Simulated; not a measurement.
Reactions of CH₅NOSi, SMILES `NC(=O)[SiH3]`.

Program: an electronic-structure code. Geometries: PBE0-D4/def2-TZVP. ΔE: electronic, gas phase. CCSD(T)/CBS adds triple-zeta CCSD(T) − MP2 to the extrapolated MP2 energy (def2 sets, frozen cores). This one scheme is used for every species. For As, Se outer-core shells are correlated without core-valence functions, which leaves a few kJ/mol of doubt a bond. Scalar relativity is left out up to krypton. One conformer a species, not always the lowest. Close contacts that the SMILES don't draw, and that count in the energies: O···B 1.68 Å in `BC(N)=O`.

| reaction | MP2/CBS(def2) (kJ/mol) | HF/CBS(def2) (kJ/mol) | CCSD(T)/CBS(def2) (kJ/mol) |
| --- | --- | --- | --- |
| `NC(=O)[SiH3]` + `CC[AsH][SiH3]` → `[SiH3]C[AsH][SiH3]` + `CC(N)=O` | -47 | -52 | -45 |
| `NC(=O)[SiH3]` + `O[SiH](F)[SeH]` → `F[SiH]([SeH])O[SiH3]` + `NC=O` | -122 | -146 | -119 |
| `NC(=O)[SiH3]` + `BB(C)CC` → `CCB(C)[SiH3]` + `BC(N)=O` | -26 | 4 | -23 |
| `NC(=O)[SiH3]` + `BN(C)C` → `BN(C)[SiH3]` + `CC(N)=O` | -103 | -115 | -98 |
| `NC(=O)[SiH3]` + `OC[SiH2]O` → `OC[SiH2]O[SiH3]` + `NC=O` | -131 | -158 | -127 |
| `NC(=O)[SiH3]` + H₂ → `NC=O` + SiH₄ | -34 | -68 | -38 |
| `NC(=O)[SiH3]` + `[SiH3]S` → `O=C([SiH3])S[SiH3]` + NH₃ | 16 | 51 | 19 |
| `NC(=O)[SiH3]` + `BB1OCC1O` → `OC1COB1[SiH3]` + `BC(N)=O` | -35 | -4 | -33 |
| `NC(=O)[SiH3]` + `CN(C)[Si]Cl` → `NC(=O)[SiH2]Cl` + `CN(C)[SiH]` | 39 | 34 | 37 |
| `NC(=O)[SiH3]` + `CC(F)S` → `CC(F)S[SiH3]` + `NC=O` | -74 | -71 | -68 |

Largest T1 diagnostic: 0.017, for `O=C([SiH3])S[SiH3]`.

Wall times of runs on species here (2 to 16 atoms): PBE0-D4/def2-TZVP relaxation (26 runs), 0.15 s to 2.9 min each; PBE0-D4/def2-TZVP vibrational analysis (17 runs), 0.15 s to 5 min each. They ran on 2 to 4 threads of various AMD EPYC, Arm Neoverse and Intel Xeon processors (where recorded). Some hosts were shared, so the times are rough. The program was a development build.
